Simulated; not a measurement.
Calculated with an electronic-structure code (gas phase, PBE0-D4/def2-TZVP geometries, no zero-point term in ΔE). CCSD(T)/CBS is the MP2 limit (def2-TZVPP, def2-QZVPP) plus CCSD(T) − MP2 in def2-TZVPP, frozen cores. This one scheme is used for every species. For Ge outer-core shells are correlated without core-valence functions, which leaves a few kJ/mol of doubt a bond. Scalar relativity is left out up to krypton. Each species was taken in one conformer, which may not be the lowest.

Reaction (ligand exchange at the Si–O bond): `CO[SiH](F)[O][GeH3]` + CH₃SH → `CO[SiH](F)SC` + `[OH][GeH3]`

```
              species  CCSD(T)/CBS(def2) energy (Eh)
`CO[SiH](F)[O][GeH3]`                    -2657.77092
                CH₃SH                     -438.22835
       `CO[SiH](F)SC`                     -942.27345
         `[OH][GeH3]`                    -2153.69723
```

Question: Work out ΔE.

Answer: ΔE = (-942.27345) + (-2153.69723) − (-2657.77092) − (-438.22835) = 0.02859 Eh = +17.9 kcal/mol.

Largest T1 diagnostic among the species: 0.012.

From PBE to PBE0 (25 % exact exchange), in def2-TZVPP and without D4, ΔE moves by +1.8 kcal/mol. In def2-TZVPP, CCSD(T) changes the Hartree–Fock value by −4.8 kcal/mol (the triples alone add −1.1 kcal/mol) and MP2 changes it by −5.9 kcal/mol.

Wall times of runs on species here (6 to 13 atoms): PBE0-D4/def2-TZVPP single point (4 runs), 0.35 to 4.3 s each on 2 to 4 threads, plus one NVIDIA H100 GPU for 2 of the runs; CCSD(T)/def2-QZVPP single point (2 runs), 14 to 29 s each on 4 threads. They ran on AMD EPYC 7R13 or Intel Xeon 6975P-C (where recorded). Some hosts and some GPUs were shared with other jobs. The program was a development build.
